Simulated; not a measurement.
The numbers below are computed, except where a source is named.
Sc0.75+, 20.25 electrons, occupied as [Ar] 4s(up 0.5, down 0.5) 3d(up 0.75, down 0.5) (fractional occupations, a model configuration). Level of theory: non-relativistic Kohn-Sham, SCAN, spin-polarised, spherical densities, point nucleus; meta-GGA in the generalised Kohn-Sham scheme (a radial shooting solver on a logarithmic mesh with Libxc functionals).

Normalised radial functions P(r) = r R(r), r in bohr:

| r | 4s down | 3d down |
|---|---|---|
| 0.01049 | 0.0465 | 0.0000 |
| 0.01201 | 0.0515 | 0.0001 |
| 0.01377 | 0.0567 | 0.0001 |
| 0.01577 | 0.0621 | 0.0002 |
| 0.01807 | 0.0674 | 0.0002 |
| 0.0207 | 0.0726 | 0.0003 |
| 0.02372 | 0.0774 | 0.0005 |
| 0.02695 | 0.0813 | 0.0007 |
| 0.03088 | 0.0843 | 0.0011 |
| 0.03538 | 0.0858 | 0.0016 |
| 0.04053 | 0.0854 | 0.0023 |
| 0.04644 | 0.0823 | 0.0033 |
| 0.0532 | 0.0761 | 0.0048 |
| 0.06096 | 0.0661 | 0.0068 |
| 0.06928 | 0.0529 | 0.0095 |
| 0.07937 | 0.0347 | 0.0134 |
| 0.09094 | 0.0118 | 0.0188 |
| 0.1042 | -0.0149 | 0.0262 |
| 0.1194 | -0.0445 | 0.0361 |
| 0.1367 | -0.0753 | 0.0492 |
| 0.1567 | -0.1049 | 0.0663 |
| 0.1781 | -0.1289 | 0.0869 |
| 0.204 | -0.1467 | 0.1141 |
| 0.2337 | -0.1529 | 0.1476 |
| 0.2678 | -0.1441 | 0.1882 |
| 0.3068 | -0.1181 | 0.2359 |
| 0.3515 | -0.0746 | 0.2903 |
| 0.4027 | -0.0157 | 0.3501 |
| 0.4577 | 0.0504 | 0.4118 |
| 0.5243 | 0.1234 | 0.4787 |
| 0.6007 | 0.1902 | 0.5451 |
| 0.6882 | 0.2392 | 0.6065 |
| 0.7885 | 0.2598 | 0.6584 |
| 0.9034 | 0.2451 | 0.6957 |
| 1.035 | 0.1912 | 0.7151 |
| 1.176 | 0.1075 | 0.7153 |
| 1.348 | -0.0081 | 0.6963 |
| 1.544 | -0.1374 | 0.6588 |
| 1.769 | -0.2744 | 0.6110 |
| 2.027 | -0.3939 | 0.5504 |
| 2.322 | -0.4953 | 0.4861 |
| 2.66 | -0.5644 | 0.4192 |
| 3.023 | -0.5923 | 0.3556 |
| 3.464 | -0.5775 | 0.2907 |
| 3.969 | -0.5206 | 0.2297 |
| 4.547 | -0.4346 | 0.1705 |
| 5.209 | -0.3324 | 0.1193 |
| 5.968 | -0.2316 | 0.0766 |
| 6.837 | -0.1451 | 0.0455 |
| 7.771 | -0.0841 | 0.0256 |
| 8.903 | -0.0417 | 0.0125 |
| 10.2 | -0.0181 | 0.0054 |
| 11.69 | -0.0067 | 0.0020 |

4s down: eigenvalue -7.814 eV, 3 radial nodes at r = 0.0968, 0.416, 1.34 bohr, <r> = 3.59 bohr, 90 % of the charge inside 5.29 bohr. 3d down: eigenvalue -7.061 eV, 0 radial nodes, <r> = 1.83 bohr, 90 % of the charge inside 3.28 bohr.

Time and hardware: the run behind this took 0.29 s of wall time on one thread (processor not recorded).
